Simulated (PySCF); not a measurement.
PySCF job for Ga(H)2(F)(AsH3) (AsFGaH5), SMILES [AsH3].[F][GaH2] (of its parts, which are bonded in the computed structure), neutral, multiplicity 1, PBE-D3(BJ)/def2-SVP. The structure is a stationary point at PBE-D3(BJ)/def2-SVP. The structure was generated by enumeration; whether it is a known compound was not checked.

```python
import numpy as np
from pyscf import gto, scf, dft, df
from pyscf.hessian import thermo

mol = gto.M(
    atom='''
    Ga    0.34832772    1.26515171    0.00000000
    H     0.96202541    1.52560216    1.42794598
    H     0.96202541    1.52560217   -1.42794598
    F    -1.45778218    1.19397899    0.00000000
    As    0.03574313   -1.41307333    0.00000000
    H    -0.86954980   -1.87428759    1.13557125
    H    -0.86954980   -1.87428758   -1.13557126
    H     0.95740574   -2.63672334   -0.00000000
    ''',
    basis='def2-SVP',
    charge=0,
    spin=0,
    max_memory=1600,
    verbose=3,
)
mf = dft.RKS(mol, xc='pbe').density_fit(auxbasis='def2-universal-jkfit')
mf.disp = 'd3bj'
mf.grids.level = 3
mf.conv_tol = 1e-11
mf.max_cycle = 100
mf.kernel()

# [left out here: the lines that compute and print the analytic Hessian (its translational invariance restored by hand, since the grid's response is missing), thermochemistry and intensities]
```

Log of the run:

```
converged SCF energy = -4262.25799612435

WARN: DFTD3 does not support analytical Hessian, using finite difference


WARN: Mole.unit (angstrom) is changed to Bohr

Mode                                 0                   1                   2
Irrep
Freq [cm^-1]                       76.0506            109.6065            131.1229
Reduced mass [au]                   6.8668              1.0813             14.8082
Force const [Dyne/A]                0.0234              0.0077              0.1500
Char temp [K]                     109.4198            157.6993            188.6567
Normal mode                   x     y     z       x     y     z       x     y     z
       0  Ga                 0.02  0.01 -0.00   -0.00 -0.00 -0.01    0.01  0.09  0.00
       1   H                -0.01  0.07  0.00    0.06  0.03 -0.04   -0.00  0.07  0.01
       2   H                -0.01  0.07 -0.00   -0.06 -0.03 -0.04   -0.00  0.07 -0.01
       3   F                 0.02 -0.19  0.00   -0.00  0.00  0.06    0.02 -0.02 -0.00
       4  As                -0.02  0.04  0.00    0.00 -0.00 -0.00   -0.01 -0.07  0.00
       5   H                -0.08  0.16  0.00   -0.47  0.12 -0.33   -0.05 -0.02 -0.01
       6   H                -0.08  0.16 -0.00    0.47 -0.12 -0.33   -0.05 -0.02  0.01
       7   H                -0.17 -0.08  0.00    0.00 -0.00  0.48   -0.12 -0.16 -0.00
Mode                                 3                   4                   5
Irrep
Freq [cm^-1]                      210.9124            296.3222            407.1720
Reduced mass [au]                   1.0291              1.1860              1.0580
Force const [Dyne/A]                0.0270              0.0614              0.1033
Char temp [K]                     303.4560            426.3417            585.8299
Normal mode                   x     y     z       x     y     z       x     y     z
       0  Ga                -0.00 -0.00 -0.00    0.02  0.02 -0.00   -0.00 -0.00 -0.02
       1   H                 0.00  0.34 -0.07    0.03  0.02 -0.01    0.07 -0.60  0.07
       2   H                -0.00 -0.34 -0.07    0.03  0.02  0.01   -0.07  0.60  0.07
       3   F                -0.00  0.00  0.00    0.01 -0.05  0.00    0.00  0.00 -0.00
       4  As                 0.00  0.00  0.02   -0.03  0.00  0.00   -0.00  0.00  0.02
       5   H                -0.11 -0.45 -0.25    0.20 -0.40  0.01   -0.10 -0.22 -0.15
       6   H                 0.11  0.45 -0.25    0.20 -0.40 -0.01    0.10  0.22 -0.15
       7   H                -0.00 -0.00 -0.41    0.51  0.41  0.00    0.00  0.00 -0.21
Mode                                 6                   7                   8
Irrep
Freq [cm^-1]                      504.9101            612.2141            630.3657
Reduced mass [au]                   1.1313              2.3650              1.6903
Force const [Dyne/A]                0.1699              0.5223              0.3957
Char temp [K]                     726.4532            880.8398            906.9559
Normal mode                   x     y     z       x     y     z       x     y     z
       0  Ga                 0.00 -0.00  0.02    0.05 -0.01 -0.00   -0.03 -0.02 -0.00
       1   H                 0.61  0.00 -0.25   -0.16  0.41  0.01   -0.07  0.52 -0.07
       2   H                -0.61 -0.00 -0.25   -0.16  0.41 -0.01   -0.07  0.52  0.07
       3   F                -0.00  0.00 -0.06   -0.15  0.01  0.00    0.13  0.02  0.00
       4  As                -0.00 -0.00 -0.00   -0.00 -0.01  0.00   -0.00 -0.00  0.00
       5   H                 0.01  0.01  0.02    0.01  0.05  0.03    0.01  0.03  0.02
       6   H                -0.01 -0.01  0.02    0.01  0.05 -0.03    0.01  0.03 -0.02
       7   H                 0.00  0.00  0.03    0.05  0.04  0.00    0.04  0.04 -0.00
Mode                                 9                  10                  11
Irrep
Freq [cm^-1]                      709.9006            883.6986            974.8314
Reduced mass [au]                   1.0452              1.0456              1.0148
Force const [Dyne/A]                0.3103              0.4811              0.5682
Char temp [K]                    1021.3889           1271.4455           1402.5654
Normal mode                   x     y     z       x     y     z       x     y     z
       0  Ga                -0.01 -0.00  0.00   -0.00  0.00  0.00   -0.00 -0.00 -0.00
       1   H                 0.62  0.13 -0.27    0.01 -0.09  0.02   -0.01 -0.02  0.01
       2   H                 0.62  0.13  0.27    0.01 -0.09 -0.02    0.01  0.02  0.01
       3   F                -0.04 -0.00 -0.00    0.01 -0.00 -0.00    0.00  0.00  0.00
       4  As                 0.00 -0.00 -0.00   -0.01 -0.02 -0.00   -0.00  0.00 -0.01
       5   H                -0.02  0.03 -0.00    0.06  0.51  0.24    0.25 -0.43  0.02
       6   H                -0.02  0.03  0.00    0.06  0.51 -0.24   -0.25  0.43  0.02
       7   H                -0.00  0.00 -0.00    0.43  0.34  0.00   -0.00 -0.00  0.71
Mode                                12                  13                  14
Irrep
Freq [cm^-1]                      976.1112           1918.3939           1926.3000
Reduced mass [au]                   1.0153              1.0121              1.0301
Force const [Dyne/A]                0.5700              2.1945              2.2520
Char temp [K]                    1404.4067           2760.1416           2771.5168
Normal mode                   x     y     z       x     y     z       x     y     z
       0  Ga                -0.00 -0.00  0.00    0.01  0.00 -0.00    0.00  0.00  0.02
       1   H                 0.02  0.00 -0.01   -0.26 -0.11 -0.65   -0.28 -0.12 -0.62
       2   H                 0.02  0.00  0.01   -0.26 -0.11  0.65    0.28  0.12 -0.62
       3   F                -0.00  0.00 -0.00    0.00  0.00 -0.00    0.00  0.00  0.00
       4  As                -0.01  0.00  0.00   -0.00  0.00 -0.00   -0.00  0.00 -0.00
       5   H                 0.51 -0.03  0.39    0.00  0.00  0.00   -0.01 -0.00  0.01
       6   H                 0.51 -0.03 -0.39    0.00  0.00 -0.00    0.01  0.00  0.01
       7   H                -0.31 -0.24 -0.00    0.01 -0.00 -0.00    0.00 -0.00 -0.00
Mode                                15                  16                  17
Irrep
Freq [cm^-1]                     2167.5928           2214.3847           2227.9974
Reduced mass [au]                   1.0188              1.0206              1.0224
Force const [Dyne/A]                2.8202              2.9484              2.9902
Char temp [K]                    3118.6834           3186.0066           3205.5922
Normal mode                   x     y     z       x     y     z       x     y     z
       0  Ga                -0.00 -0.00 -0.00    0.00 -0.00 -0.00   -0.00 -0.00 -0.00
       1   H                 0.00  0.00  0.01   -0.00  0.00 -0.00    0.00 -0.00  0.01
       2   H                 0.00  0.00 -0.01   -0.00  0.00  0.00   -0.00  0.00  0.01
       3   F                -0.00  0.00  0.00   -0.00 -0.00  0.00    0.00  0.00  0.00
       4  As                -0.00  0.01 -0.00    0.01  0.00 -0.00   -0.00 -0.00 -0.01
       5   H                -0.14 -0.05  0.18   -0.39 -0.19  0.50   -0.42 -0.21  0.52
       6   H                -0.14 -0.05 -0.18   -0.39 -0.19 -0.50    0.42  0.21  0.52
       7   H                 0.58 -0.73 -0.00   -0.19  0.26 -0.00    0.00 -0.00 -0.01
temperature 298.1500 [K]
pressure 101325.00 [Pa]
Rotational constants [GHz] 8.43289 1.61059 1.40269
Symmetry number 1
Zero-point energy (ZPE) 0.03868 [Eh]   101550.316 [J/mol]
                           tot       elec      trans        rot        vib
Entropy [J/mol/K]       356.637      0.000    172.701    113.910     70.026
Cv [J/mol/K]             92.693      0.000     12.472     12.472     67.750
Cp [J/mol/K]            101.008      0.000     20.786     12.472     67.750
Internal energy [J/mol]                      3718.434   3718.434 112611.718
Internal energy [Eh]   -4262.21227  -4262.25800
Enthalpy [J/mol]                             6197.391   3718.434 112611.718
Enthalpy [Eh]          -4262.21133
Gibbs free energy [J/mol]                  -45293.386 -30243.912  91733.467
Gibbs free energy [Eh] -4262.25183
mode   freq/cm-1   IR/(km/mol)
   1       76.05        10.558
   2      109.61         0.270
   3      131.12        17.353
   4      210.91         0.004
   5      296.32         0.109
   6      407.17         2.015
   7      504.91        48.655
   8      612.21       160.922
   9      630.37       171.276
  10      709.90        85.310
  11      883.70        57.994
  12      974.83         8.117
  13      976.11         7.807
  14     1918.39        57.682
  15     1926.30       219.714
  16     2167.59       104.060
  17     2214.38        35.273
  18     2228.00        35.732
max |gradient| / (hartree/bohr): 0.00011338393743512632
APT charges: [ 1.1813 -0.3153 -0.3153 -0.6394  0.4816 -0.1136 -0.1136 -0.1658]
```

The run converged.
